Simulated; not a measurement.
Diborane mono OMe (CH8B2O). Charge 0, multiplicity 1. Geometry r2SCAN-D4/def2-SVP, basis def2-TZVP.

```
run  HOMO (eV)  LUMO (eV)
  A      -7.64      -0.75
  B      -7.77      -0.86
  C      -8.80      -0.11
  D      -7.48      -1.35
  E      -7.35      -1.09
  F     -12.52       3.10
```

Task: The runs used B97M-V, HF, LDA (SPW92), PBE, PBE0, r2SCAN. Estimate which is which.

Result: A r2SCAN (0 % exact exchange); B B97M-V (0 % exact exchange); C PBE0 (25 % exact exchange); D LDA (SPW92) (0 % exact exchange); E PBE (0 % exact exchange); F HF (100 % exact exchange). Exact exchange lowers occupied and raises empty levels; among semilocal functionals meta-GGAs tend to open the gap a little, and such runs are hard to tell apart. The gap grows from 6.13 eV (LDA (SPW92)) to 15.61 eV (HF).

Time and hardware: 6 timed runs behind this (inputs of 12 atoms) took 0.55 to 3.4 s of wall time each (median 1.1 s), on 4 threads of Intel Xeon Platinum 8559C. The hosts were shared, and the program was a development build.
